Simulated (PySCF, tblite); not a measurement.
Species: C₃H₃F₃P (charge -1).
SMILES with atom numbers: `[CH3:1][P-:2][C:3]([F:4])=[C:5]([F:6])[F:7]` (hydrogens: H8, H9, H10 on C1)

Computed geometry: GFN2-xTB, gas phase.

**Question.** Give the optimised bond lengths and angles.

**Answer.** 
```tsv
bond	length (Å)
C1–P2	1.865
P2–C3	1.757
C3–F4	1.374
C3=C5	1.348
C5–F6	1.357
C5–F7	1.371
C1–H8, C1–H9, C1–H10	1.089
```

Bonds in one row agree within 0.01 Å and their mean is given. A selection of angles:
```tsv
angle	degrees
P2–C1–H8	111.3
P2–C1–H9	106.6
H8–C1–H9	109.0
C1–P2–C3	99.4
P2–C3–F4	112.7
P2–C3–C5	134.8
F4–C3–C5	112.5
C3–C5–F6	128.3
C3–C5–F7	124.0
F6–C5–F7	107.7
```

Torsions: C1–P2–C3–F4 180° (antiperiplanar); P2–C3–C5–F6 0° (synperiplanar).

C5 (=CF2 carbon) is planar (angles 128.3°, 124.0° and 107.7°, sum 360.0°, 0.00 Å off the plane of its three neighbours). C3 (vinylic C–F carbon) is planar (angles 134.8°, 112.7° and 112.5°, sum 360.0°, 0.00 Å off the plane of its three neighbours). Of the pairs four or more bonds apart, C1···F6 is among the closest relative to their van der Waals radii: 2.88 Å, 91 % of the sum of Bondi's values. The 7 heavy atoms lie in one plane (0.000 Å rms). The 2 C–P bonds span 1.757 Å (P2–C3, drawn single) to 1.865 Å (C1–P2, drawn single), a spread of 0.108 Å.

Point group: Cs (every atom within 0.08 Å of its image). Its GFN2-xTB frequencies are all real (lowest 58 cm⁻¹).

One conformer stands for the species.

One of the runs behind this, the PBE0/pcSseg-1 NMR shielding run (10 atoms in its input), took 44 s of wall time on one thread (processor not recorded).
